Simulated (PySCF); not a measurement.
## Ionisation energy of No⁸⁸⁺ by level of theory

No⁸⁸⁺ [Ne] 3s2 3p2 [3p1/2^2, M_J = 0] → No⁸⁹⁺ [Ne] 3s2 3p1 [3p1/2^1, M_J = 1/2], as a difference of total energies. Computed with PySCF 2.14 in an uncontracted even-tempered set (17 s from 40 bohr⁻², ratio 2.4; 15 p from 52 bohr⁻², ratio 2.4; 4 d from 170 bohr⁻², ratio 2.6; 4 f from 250 bohr⁻², ratio 2.6), with the two-component X2C-1e Hamiltonian. Correlated levels: 1s2 frozen; the 50 highest virtual spinors dropped. "Screened" scales the spin-orbit matrix elements by Boettger's factors to mimic the two-electron term; Breit and QED terms are absent.

```
                    method  ionisation energy (eV)
           GHF (spin-free)                 13651.8
          GMP2 (spin-free)                 13652.9
 GHF (screened spin-orbit)                 14973.8
GMP2 (screened spin-orbit)                 14975.6
```

Breit and QED terms and the two-electron picture change are absent.

The spin-free rows relax to the high-spin LS determinant and lack the spin-orbit shift.

The labels give the starting determinants; with spin-orbit coupling the two ends relaxed to ⟨J²⟩ = 0.00, ⟨L²⟩ = 1.41, ⟨S²⟩ = 1.41 and ⟨J²⟩ = 0.75, ⟨L²⟩ = 2.12, ⟨S²⟩ = 0.87.

For comparison: 15000 ± 300 eV (theoretical estimate listed by NIST; NIST Atomic Spectra Database, ionization energies).
